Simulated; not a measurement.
Reaction (substitution at a C–Te bond): `[CH3][AlH][CH2][TeH]` + HBr → `[CH3][AlH][CH2]Br` + H₂Te

Gas-phase electronic energies from the program, PBE0-D4/def2-TZVP geometries. CBS: MP2 limit from def2 TZ/QZ plus the TZ coupled-cluster correction, frozen cores. DFT in def2-TZVPP. Elements past krypton have def2 core potentials. For Br, Te outer-core shells are correlated without core-valence functions, which leaves a few kJ/mol of doubt a bond. Scalar relativity is left out up to krypton. Each species was taken in one conformer, which may not be the lowest. Close contacts that the SMILES don't draw, and that count in the energies: Te···Al 2.86 Å in `[CH3][AlH][CH2][TeH]`.

Task: Is it downhill or uphill in electronic energy at CCSD(T)/CBS, and by how much? (Estimate.)

Result: Computed: Uphill: ΔE = +55.2 kJ/mol.

Task: What do these levels give: PBE-D4, PBE0-D4, ωB97X-V, B2PLYP, PBE, r2SCAN, PBE0, MP2/def2-TZVPP, CCSD/def2-TZVPP, CCSD(T)/def2-TZVPP, HF/CBS(def2), MP2/CBS(def2)? (An estimate is asked.)

Result: the program gave: PBE-D4 52.0, PBE0-D4 50.0, ωB97X-V 40.3, B2PLYP 43.1, PBE 48.0, r2SCAN 50.5, PBE0 46.4, MP2/def2-TZVPP 56.0, CCSD/def2-TZVPP 44.4, CCSD(T)/def2-TZVPP 49.4, HF/CBS(def2) 25.1, MP2/CBS(def2) 61.8 kJ/mol.

Largest T1 diagnostic among the species: 0.011.

In def2-TZVPP, CCSD(T) changes the Hartree–Fock value by +25.0 kJ/mol (the triples alone add +5.0 kJ/mol) and MP2 changes it by +31.5 kJ/mol. The D4 term adds +6.5 kJ/mol with B3LYP and +3.6 kJ/mol with PBE0; it sums over pairs of atoms, weighted by their polarisabilities, and B3LYP, whose exchange is more repulsive, gets the larger term.

B3LYP here is the variant with VWN-RPA as its local correlation; programs differ in this.

Wall times of runs on species here (2 to 11 atoms): PBE-D4/def2-TZVPP single point (4 runs), 0.3 to 2.9 s each on 2 to 4 threads; PBE0-D4/def2-TZVP vibrational analysis (2 runs), 1.5 to 3.5 s each on 2 threads; wB97X-V/def2-TZVPP single point (4 runs), 0.75 to 9.5 s each on 2 to 4 threads; CCSD(T)/def2-TZVPP single point (4 runs), 0.75 s to 3.5 min each on 2 to 4 threads. They ran on AMD EPYC 7R13 or Arm Neoverse V1 (where recorded). Some hosts were shared, so the times are rough. The program was a development build.
